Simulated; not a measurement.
Program: an electronic-structure code. Geometries: PBE0-D4/def2-TZVP. ΔE: electronic, gas phase. CCSD(T)/CBS adds triple-zeta CCSD(T) − MP2 to the extrapolated MP2 energy (def2 sets, frozen cores). This one scheme is used for every species. DFT in def2-TZVPP. For Ge outer-core shells are correlated without core-valence functions, which leaves a few kJ/mol of doubt a bond. Scalar relativity is left out up to krypton. One conformer a species, not always the lowest. Close contacts that the SMILES don't draw, and that count in the energies: S···B 2.17 Å in `BC=S`.

`BO[SiH2][GeH3]` + `C=S` → `BC=S` + `O[SiH2][GeH3]`  (formal exchange of groups at a B–O bond)

`BO[SiH2][GeH3]`:

Cartesian coordinates in Å:
```
B 1.638 -0.187 -1.347
O 1.593 0.467 -0.173
Si 0.384 0.680 0.950
Ge -1.648 -0.400 0.327
H 2.665 -0.175 -1.964
H 0.662 -0.766 -1.754
H 0.885 0.141 2.240
H 0.173 2.143 1.094
H -1.463 -1.919 0.187
H -2.203 0.155 -0.994
H -2.684 -0.139 1.435
```

`C=S`:

Cartesian coordinates in Å:
```
C 0.066 0.042 0.076
S -0.901 -0.577 -1.037
H 0.036 1.097 0.350
H 0.799 -0.563 0.611
```

`BC=S`:

Z-matrix (Å, degrees):
```
B
S 1 2.172
C 1 1.526 2 48.2
H 1 1.196 2 111.9 3 -110.0
H 1 1.196 2 111.9 3 110.0
H 3 1.086 1 145.8 2 180.0
```

`O[SiH2][GeH3]`:

```xyz
9

O    -0.852   -0.441    1.700
Si   -0.510    0.618    0.478
Ge    0.845   -0.553   -1.082
H    -1.395   -0.125    2.423
H    -1.757    1.106   -0.179
H     0.209    1.821    0.991
H     1.204    0.379   -2.253
H     0.105   -1.775   -1.649
H     2.152   -1.031   -0.429
```

```json
{"level": "PBE", "ΔE (kcal/mol)": "20.5"}
{"level": "r2SCAN", "ΔE (kcal/mol)": "22.6"}
{"level": "PBE0", "ΔE (kcal/mol)": "22.8"}
{"level": "CCSD/CBS(def2)", "ΔE (kcal/mol)": "28.4"}
```

(1) What does CCSD(T)/CBS give? (An estimate is asked.)

Largest T1 diagnostic among the species: 0.021, so the coupled-cluster value is less sure than usual.

## Answers

(1) Computed: +26.8 kcal/mol. The listed levels differ from it by -6.3, -4.2, -4.0, 1.6 kcal/mol.

From PBE to PBE0 (25 % exact exchange), in def2-TZVPP and without D4, ΔE moves by +2.3 kcal/mol. In def2-TZVPP, CCSD(T) changes the Hartree–Fock value by −7.7 kcal/mol (the triples alone add −1.6 kcal/mol) and MP2 changes it by −9.0 kcal/mol.

CCSD(T)/CBS has its own doubt, a few kJ/mol and more with outer-core shells, so smaller differences from it don't rank the levels.

Wall times of runs on species here (4 to 11 atoms): PBE0-D4/def2-TZVPP single point (4 runs), 0.6 to 7 s each on 2 to 4 threads; PBE0-D4/def2-TZVP vibrational analysis (3 runs), 12 s to 3.3 min each on 2 threads; PBE0-D4/def2-TZVP relaxation (4 runs), 3.9 to 39 s each on 2 to 4 threads; CCSD(T)/def2-TZVPP single point (4 runs), 1.8 s to 3.2 min each on 2 to 4 threads. They ran on Arm Neoverse V1 or Intel Xeon 6975P-C (where recorded). Some hosts were shared, and the program was a development build.
